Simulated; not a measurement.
Values are calculated unless marked as measured or tabulated.
Ionisation ladder of francium, from Fr XLV to Fr LXVI. Each ion is in the ground configuration listed by NIST, and IE = E(next ion) - E(this ion). Level of theory: scalar-relativistic Kohn-Sham, LDA (Slater exchange, VWN5 correlation), spin-polarised, spherical densities, finite nucleus; open shells are filled with parallel spins first (spin-orbit coupling, left out, can overturn this in heavy ions); Fermi nuclear charge, rms radius 5.6951 fm (a radial shooting solver on a logarithmic mesh with Libxc functionals).

species,configuration,E (hartree),"IE, Delta-SCF (eV)","IE, NIST (eV)",kind,error (eV)
Fr XLV,[Kr] 4d7,-22975.7464,2332.2,2317,theory,+15.2
Fr XLVI,[Kr] 4d6,-22890.0413,2397.9,2384,theory,+13.9
Fr XLVII,[Kr] 4d5,-22801.9219,2479.8,2450,theory,+29.8
Fr XLVIII,[Kr] 4d4,-22710.7905,2547.6,2564,theory,-16.4
Fr XLIX,[Kr] 4d3,-22617.1667,2615.9,2631,theory,-15.1
Fr L,[Kr] 4d2,-22521.0357,2684.4,2706,theory,-21.6
Fr LI,[Kr] 4d1,-22422.3841,2753.3,2774,theory,-20.7
Fr LII,[Kr],-22321.2017,3114.0,3049,theory,+65.0
Fr LIII,[Ar] 3d10 4s2 4p5,-22206.7641,3181.9,3115,theory,+66.9
Fr LIV,[Ar] 3d10 4s2 4p4,-22089.8324,3249.0,3190,theory,+59.0
Fr LV,[Ar] 3d10 4s2 4p3,-21970.4341,3333.5,3257,theory,+76.5
Fr LVI,[Ar] 3d10 4s2 4p2,-21847.9293,3402.8,3556,theory,-153.2
Fr LVII,[Ar] 3d10 4s2 4p1,-21722.8802,3471.2,3635,theory,-163.8
Fr LVIII,[Ar] 3d10 4s2,-21595.3173,3846.8,3828,theory,+18.8
Fr LIX,[Ar] 3d10 4s1,-21453.9493,3924.3,3907,semi-emp.,+17.3
Fr LX,[Ar] 3d10,-21309.7352,6426.6,6365,theory,+61.6
Fr LXI,[Ar] 3d9,-21073.5615,6584.0,6516,theory,+68.0
Fr LXII,[Ar] 3d8,-20831.6046,6742.3,6678,theory,+64.3
Fr LXIII,[Ar] 3d7,-20583.8295,6901.4,6849,theory,+52.4
Fr LXIV,[Ar] 3d6,-20330.2071,7061.1,7013,theory,+48.1
Fr LXV,[Ar] 3d5,-20070.7169,7265.5,7172,theory,+93.5
Fr LXVI,[Ar] 3d4,-19803.7131,7431.0,7500,theory,-69.0

Reference values: NIST Atomic Spectra Database (exp. = measured, semi-emp. = semi-empirical, theory = theoretical value adopted there). The ionisation energy per charge of the ion left behind rises most, in proportion, at Fr LX ([Ar] 3d10), from 66.513 to 107.11 eV. Open shells are spherical and high-spin; term and fine-structure splittings are not resolved. Spin-orbit splitting is averaged out at the scalar-relativistic level.

Timing: 23 timed runs behind this needed 0.13 to 0.21 s of wall time each (median 0.17 s), on one thread (processor not recorded).
